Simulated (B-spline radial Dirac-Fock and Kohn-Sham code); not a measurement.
**Characteristic X-ray lines: Ac⁹⁺**

System: actinium as Ac⁹⁺ in the configuration [Xe] 4f14 5d10 6s2.

Input of the calculation (task.json; shells as n, l, electrons):

```json
{"items": [{
  "Z": 89,
  "q": 9,
  "cfg": [[1, 0, 2], [2, 0, 2], [2, 1, 6], [3, 0, 2], [3, 1, 6], [3, 2, 10], [4, 0, 2], [4, 1, 6], [4, 2, 10], [4, 3, 14], [5, 0, 2], [5, 1, 6], [5, 2, 10], [6, 0, 2]],
  "A": 227,
  "rrms": 5.6697,
  "do": ["binding"]
}]}
```

Command: `python xray_run.py task.json out`

Calculated with a radial atomic solver, using relaxed Dirac-Fock hole states (ΔSCF) with Breit and QED corrections and a finite nucleus. A line energy is the difference of two single-hole energies; the list is a selection of electric-dipole transitions between resolved j subshells. Correlation and solid-state effects are left out.

```
 line  energy (eV)  wavelength (Å)
 K-O3     106583.2         0.11633
 K-O2     106540.2         0.11637
 Kβ2'     105825.5         0.11716
Kβ2''     105634.2         0.11737
  Kβ1     102831.8         0.12057
  Kβ3     102091.6         0.12144
  Kα1      90883.0         0.13642
  Kα2      87671.0         0.14142
  Lγ4      19682.3         0.62993
L1-O2      19639.3         0.63131
L2-P1      19063.9         0.65036
  Lγ6      19004.5         0.65239
  Lγ3      18924.6         0.65515
L2-O1      18808.2         0.65920
  Lγ2      18733.2         0.66184
  Lγ1      18403.4         0.67370
  Lγ5      17808.0         0.69623
  Lβ3      15930.9         0.77826
L3-P1      15851.9         0.78214
  Lβ5      15798.9         0.78476
L3-O4      15792.6         0.78508
  Lβ1      15711.4         0.78913
  Lβ7      15596.3         0.79496
  Lβ2      15226.9         0.81424
 Lβ15      15191.4         0.81614
  Lβ4      15190.6         0.81619
  Lβ6      14596.1         0.84943
   Lη      14073.8         0.88096
  Lα1      12650.0         0.98011
  Lα2      12499.5         0.99192
```
